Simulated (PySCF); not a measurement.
Spectra and structures to be paired. Computed with PySCF, TDDFT wB97X-D/def2-SVPD, vertical, gas phase, core orbitals frozen in the response. Geometries: PBE0-D3(BJ)/def2-SVP; one conformer of each isolated species. Triplets are in the Tamm–Dancoff approximation.

A. `C=C=CCC1=CC=NC=C1`
B. `c1(C(=C)C=C)ccncc1`
C. `C#C/C(C#N)=C\CC(=C)C`
D. `C=C1C=CC([C@@H](C)C#N)=C1`
E. `C1[C@@H]2C=C[C@H]1C=C2CC#N`

Lowest singlet levels (six at most, fewer where fewer were computed) with oscillator strengths:

1. 238 nm (f 0.379); 234 nm (f 0.016); 222 nm (f 0.001); 206 nm (f 0.000); 191 nm (f 0.153); 189 nm (f 0.001); T1 3.17 eV
2. 245 nm (f 0.003); 232 nm (f 0.000); 224 nm (f 0.030); 214 nm (f 0.512); 212 nm (f 0.006); 197 nm (f 0.045); T1 3.27 eV
3. 238 nm (f 0.002); 204 nm (f 0.028); 183 nm (f 0.058); 177 nm (f 0.189); 173 nm (f 0.014); 170 nm (f 0.026); T1 3.63 eV
4. 243 nm (f 0.004); 232 nm (f 0.000); 222 nm (f 0.024); 211 nm (f 0.000); 198 nm (f 0.004); 197 nm (f 0.004); T1 4.33 eV
5. 347 nm (f 0.011); 233 nm (f 0.517); 197 nm (f 0.000); 183 nm (f 0.003); 181 nm (f 0.004); 173 nm (f 0.102); T1 2.43 eV

**Question.** Which spectrum belongs to which structure?

**Answer.** 1 = C, 2 = B, 3 = E, 4 = A, 5 = D.
- A: S1 at 5.09 eV, HOMO→LUMO (83%), HOMO-1→LUMO (10%); Löwdin shares by element: HOMO nitrogen 50%, carbon 26% or more (atoms not listed hold the other 24%); LUMO carbon 43% or more, nitrogen 21% (atoms not listed hold the other 36%); HOMO -9.28 and LUMO 0.91 eV.
- B: S1 at 5.06 eV, HOMO-1→LUMO+1 (97%); Löwdin shares by element: HOMO carbon 82% or more (atoms not listed hold the other 18%); LUMO carbon 80% or more (atoms not listed hold the other 20%); HOMO -8.79 and LUMO 0.56 eV; point group Cs, 1 of its 6 listed states under f = 0.0005.
- C: S1 at 5.20 eV, HOMO→LUMO (91%); Löwdin shares by element: HOMO carbon 64% or more (atoms not listed hold the other 36%); LUMO carbon 58% or more, nitrogen 8% (atoms not listed hold the other 34%); HOMO -9.32 and LUMO -0.38 eV.
- D: S1 at 3.57 eV, HOMO→LUMO (99%); Löwdin shares by element: HOMO carbon 84% or more (atoms not listed hold the other 16%); LUMO carbon 65% or more (atoms not listed hold the other 35%); HOMO -8.56 and LUMO -0.56 eV.
- E: S1 at 5.22 eV, HOMO→LUMO (98%); Löwdin shares by element: HOMO carbon 83% or more (atoms not listed hold the other 17%); LUMO carbon 64% or more (atoms not listed hold the other 36%); HOMO -8.67 and LUMO 1.06 eV.
A and B have S1 within 0.04 eV of each other; their strongest listed levels stand at 5.57 eV (f 0.024) and 5.79 eV (f 0.512).
A and C have S1 within 0.11 eV of each other; their strongest listed levels stand at 5.57 eV (f 0.024) and 5.20 eV (f 0.379).
B and C have S1 within 0.15 eV of each other; their strongest listed levels stand at 5.79 eV (f 0.512) and 5.20 eV (f 0.379).
A and E have S1 within 0.13 eV of each other; their strongest listed levels stand at 5.57 eV (f 0.024) and 7.02 eV (f 0.189).
C and E have S1 within 0.02 eV of each other; their strongest listed levels stand at 5.20 eV (f 0.379) and 7.02 eV (f 0.189).

Cost: 5 timed runs behind this (TDDFT wB97X-D/def2-SVPD; inputs of 19 atoms) needed 5 to 16 min of wall time each (median 6.9 min), on one thread (processor not recorded).
